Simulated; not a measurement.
Species: Es II. Configuration: [Rn] 5f11 7s1 (the NIST ground configuration). All-electron calculation, Dirac Kohn-Sham, PBEsol, spin-unpolarised, spherical densities, point nucleus; open shells are shared between the two j in proportion to 2j + 1; speed of light set to 13703.6 atomic units (100 times the physical value, a model run). Program: a radial shooting solver on a logarithmic mesh with Libxc functionals.

Radial electron density D(r) = 4 pi r^2 rho(r):

```
   r/bohr * D(r) (the largest magnitude, 187, reaches the edge; | marks zero)
 0.002559 |         *
 0.003524 |               *
 0.004891 |                       *
 0.006736 |                              *
 0.009276 |                                    *
  0.01288 |                                     *
  0.01773 |                                   *
  0.02462 |                                     *
   0.0339 |                                               *
  0.04669 |                                                      *
  0.06481 |                                                 *
  0.08925 |                                                *
   0.1229 |                                                     *
   0.1706 |                                        *
    0.235 |                                       *
   0.3262 |                                   *
   0.4492 |               *
   0.6186 |              *
   0.8588 |          *
    1.183 |    *
    1.642 |  *
    2.261 |*
    3.113 *
    4.322 *
    5.952 *
    8.197 *
    11.38 *
```

D(r) has 5 maxima, at r = 0.0115, 0.0471, 0.117, 0.269, 0.639 bohr, and minima at 0.0194, 0.0767, 0.202, 0.523 bohr, inside which lie 1.90, 11.37, 31.32, 62.13 electrons.

Cost: the run behind this needed 0.31 s of wall time on one thread (processor not recorded).
